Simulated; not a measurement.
CH5BO2S, SMILES `BSC(O)O`. Charge 0, multiplicity 1. The structure was optimised at the PBE0-D4/def2-TZVP level. It is one conformer, not always the lowest.

```xyz
10

B     0.903    1.779   -0.291
S     0.321    0.348   -1.121
C    -0.503   -0.633    0.245
O     0.135   -1.858    0.381
O    -1.824   -0.858   -0.011
H     0.718    1.916    0.881
H     1.486    2.585   -0.946
H    -0.438   -0.006    1.139
H     1.087   -1.719    0.399
H    -1.886   -1.555   -0.676
```

Question: What is the dipole moment at PBE/def2-TZVPP? (Estimate.)

Answer: The calculation gave: 1.28 D, with components (0.77, -1.02, 0.10) D in this frame, pointing from negative to positive charge.

Question: And with r2SCAN, B3LYP, ωB97M-V? (Best estimate.)

Answer: the program gave: r2SCAN 1.25 D, B3LYP 1.22 D, ωB97M-V 1.22 D.

Question: Give the Mulliken charges with PBE, ωB97M-V, r2SCAN in def2-TZVPP. (Estimate.)

Answer: the program gave:
```
atom    PBE  ωB97M-V  r2SCAN
  B1  -0.11    -0.22   -0.08
  S2  -0.10    -0.06   -0.11
  C3   0.19     0.19    0.31
  O4  -0.27    -0.29   -0.32
  O5  -0.26    -0.28   -0.31
  H6   0.02     0.07    0.01
  H7   0.03     0.09    0.02
  H8   0.10     0.12    0.08
  H9   0.19     0.18    0.21
 H10   0.20     0.19    0.21
```

B3LYP here is the variant with VWN-RPA as its local correlation; programs differ in this.

Wall times of runs on this molecule (10 atoms): PBE0-D4/def2-TZVPP single point, 2.6 s; wB97M-V/def2-TZVPP single point, 9.5 s; PBE0-D4/def2-TZVP relaxation, 33 s. They ran on 4 threads of Arm Neoverse V1. The hosts were shared, and the program was a development build.
